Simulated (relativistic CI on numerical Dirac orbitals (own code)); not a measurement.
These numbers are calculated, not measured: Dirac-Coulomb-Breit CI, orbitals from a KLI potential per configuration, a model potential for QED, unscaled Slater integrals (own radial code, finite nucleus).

The strongest absorption lines from the ground level of an ion, among the configurations computed and to levels below about 151000 eV (vacuum wavelength in Å, gf): 0.0823 (0.0072), 0.0833 (0.013), 0.0850 (0.026), 0.0855 (0.011), 0.0891 (0.069), 0.0903 (0.032), 0.1028 (0.31), 0.1085 (0.22).

Q: Which ion is it?
A. Bi81+
B. Bh105+
C. Mc113+
D. Es97+

A: D. Es97+ has 2 electrons and the ground level 1s² ¹S0; the strongest line goes to 1s2p ¹P°1. The pattern of lines fixes the number of electrons, and along that sequence the line energies rise steadily with the charge (about as its square where n changes within one kind of shell, about linearly where n is kept but much faster in heavy ions where fine structure, which grows about as Z⁴, sets the gap, and irregularly where shells cross), which fixes Z. Configurations outside the model, such as inner-shell arrays, can give stronger lines. At this charge energies of transitions that change n are usually good to better than 1 %, and those within a shell (Δn = 0) to a few per cent.

LS names give the leading component of a level, which can be under half, so a name can repeat, a term be missing and a line seem to break the LS rules.

Timing: a run of the calculation behind this needed 2.2 s of wall time on one thread (processor not recorded).
